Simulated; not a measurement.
The numbers below are computed, except where a source is named.
Question: The mean radii <r> (bohr) of the occupied orbitals of an atom or ion are listed with their occupations. Level of theory: scalar-relativistic Kohn-Sham, PBE, spin-polarised, spherical densities, finite nucleus; Fermi nuclear charge, rms radius of each element as measured or else 0.836 A^(1/3) + 0.57 fm (a radial shooting solver on a logarithmic mesh with Libxc functionals).

| orbital | occ. | <r> |
|---|---|---|
| 1s up | 1 | 0.01260 |
| 1s down | 1 | 0.01260 |
| 2s up | 1 | 0.05285 |
| 2s down | 1 | 0.05285 |
| 2p up | 3 | 0.05000 |
| 2p down | 3 | 0.05000 |
| 3s up | 1 | 0.1365 |
| 3s down | 1 | 0.1365 |
| 3p up | 3 | 0.1419 |
| 3p down | 3 | 0.1419 |
| 3d up | 5 | 0.1295 |
| 3d down | 5 | 0.1295 |
| 4s up | 1 | 0.2937 |
| 4s down | 1 | 0.2937 |
| 4p up | 3 | 0.3185 |
| 4p down | 3 | 0.3185 |
| 4d up | 5 | 0.3294 |
| 4d down | 5 | 0.3293 |
| 4f up | 7 | 0.3206 |
| 4f down | 7 | 0.3205 |
| 5s up | 1 | 0.5970 |
| 5s down | 1 | 0.5963 |
| 5p up | 3 | 0.6697 |
| 5p down | 3 | 0.6683 |
| 5d up | 5 | 0.7595 |
| 5d down | 5 | 0.7566 |
| 6s up | 1 | 1.165 |
| 6s down | 1 | 1.164 |
| 5f up | 2 | 0.9265 |
| 6p up | 2 | 1.324 |
| 7s up | 1 | 2.017 |

Name the element and its charge. Open shells, if any, are filled with parallel spins first.

Answer: Z = 97, berkelium, charge +12: Bk12+ in [Hg] 5f2 6p2 7s1. The 1s radius gives Z: for a bare nucleus <r> = (2 gamma + 1)/(2Z) with gamma = sqrt(1 - (Z/c)^2), 0.01244 bohr for Z = 97, and screening makes it slightly larger (0.01260 here). The occupations add up to 85, and the charge is Z minus that.

Cost: the run behind this took 0.27 s (wall time) on one thread (processor not recorded).
